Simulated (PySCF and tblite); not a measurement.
Results of a calculation; reference values are marked as such.
## Conformers and averaged properties: C6H6O2, numbered as in [CH3:1][C:2](=[O:3])[c:4]1[cH:5][cH:6][o:7][cH:8]1

Level: PBE0-D3(BJ)/def2-TZVP (IEF-PCM, chloroform)//PBE0-D3(BJ)/def2-SVP, thermal terms from GFN2-xTB, symmetry numbers and mirror pairs counted. Conformers within 3 kcal/mol (GFN2-xTB free energy) were kept, 7 at most. GIAO shieldings: wB97X-D/pcSseg-1 (IEF-PCM, chloroform). Couplings: B3LYP/pcSseg-1 with pcJ-1 on H (gas phase; spin-dipole term only for pairs with B, N, F, Si or P). TDDFT excitations: wB97X-D/def2-SVPD (IEF-PCM, chloroform). Couplings are for ¹H. Shifts are against TMS (¹H), TMS (¹³C) at the same level. Programs: PySCF with density fitting and tblite.

Torsions listed: O3–C2–C4–C5.

```
conformer  shape  symmetry  E(GFN2) kcal/mol  E(DFT) kcal/mol  G(298.15 K) kcal/mol  weight %  dipole D
        1     0°        Cs              0.70             0.00                  0.00      76.8      3.50
        2   180°        Cs              0.00             0.62                  0.71      23.2      3.94
```

Weights (%) against temperature:

```tsv
T (K)	1	2	S(mix) cal/mol/K
180	87.3	12.7	0.76
230	82.1	17.9	0.93
298.15	76.8	23.2	1.08
330	74.8	25.2	1.12
400	71.3	28.7	1.19
```

Averaged shifts at 298.15 K. ¹H: 8.12 (H8, 1H), 7.56 (H6, 1H), 7.12 (H5, 1H), 2.55 (H1, 3H) ppm. ¹³C: 200.2 (C2), 155.3 (C8), 150.4 (C6), 133.4 (C4), 117.0 (C5), 31.1 (C1) ppm.

Averaged couplings (Hz): ²J(H1,H1) -15.7, ³J(H5,H6) 2.2, ⁴J(H6,H8) 1.1.

Coordinates of conformer 1 (Å):

```xyz
14

C    -2.257   -0.100   -0.136
C    -1.052    0.808   -0.085
O    -1.159    2.014   -0.049
C     0.282    0.173   -0.073
C     1.534    0.873   -0.022
C     2.496   -0.085   -0.023
O     1.934   -1.319   -0.069
C     0.606   -1.160   -0.099
H    -2.210   -0.767   -1.011
H    -3.166    0.511   -0.185
H    -2.292   -0.736    0.763
H     1.658    1.952    0.009
H     3.582   -0.059    0.004
H     0.011   -2.070   -0.136
```

Coordinates of conformer 2 (Å):

```xyz
14

C    -2.164    0.221   -0.278
C    -1.140   -0.641    0.415
O    -1.452   -1.601    1.086
C     0.280   -0.266    0.242
C     0.875    0.818   -0.490
C     2.217    0.693   -0.314
O     2.491   -0.380    0.467
C     1.329   -0.951    0.798
H    -2.087    1.264    0.068
H    -3.168   -0.166   -0.067
H    -1.989    0.225   -1.366
H     0.369    1.587   -1.069
H     3.075    1.262   -0.662
H     1.365   -1.835    1.429
```

Shifts are unscaled: against experiment ¹³C can be off by 15 ppm or more and ¹H by 0.8 ppm.

Search and properties took 3.3 min on 1 thread of AMD EPYC 7B13, on a host shared with other jobs (rough), launched as `OMP_NUM_THREADS=1 python ens_run.py task.json out`.
